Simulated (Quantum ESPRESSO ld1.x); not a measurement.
Values are calculated unless marked as measured or tabulated.
Question: Species: Fr37+. Configuration: [Kr] 4d10 4f4. Level of theory: non-relativistic Kohn-Sham, LDA (Slater exchange, VWN5 correlation), spin-unpolarised, spherical densities, point nucleus; relativity is left out, which matters for an element this heavy (ld1.x of Quantum ESPRESSO 7.5). Some entries of the table are withheld. Estimate them.

| orbital | occ. | eigenvalue (eV) | <r^2> (bohr^2) |
|---|---|---|---|
| 1s | 2 | -90773.960 | 0.0004043 |
| 2s | 2 | -16718.517 | 0.006237 |
| 2p | 6 | -16192.441 | 0.004585 |
| 3s | 2 | (1) | 0.03748 |
| 3p | 6 | -4913.583 | 0.03426 |
| 3d | 10 | -4444.682 | 0.02605 |
| 4s | 2 | (2) | 0.1550 |
| 4p | 6 | -2046.834 | 0.1538 |
| 4d | 10 | -1837.933 | 0.1478 |
| 4f | 4 | (3) | (4) |

Answer: 
(1) 3s eigenvalue (eV): -5164.772
(2) 4s eigenvalue (eV): -2160.970
(3) 4f eigenvalue (eV): -1564.951
(4) 4f <r^2> (bohr^2): 0.1265

The run behind this took 1.5 s of wall time on one thread (processor not recorded).
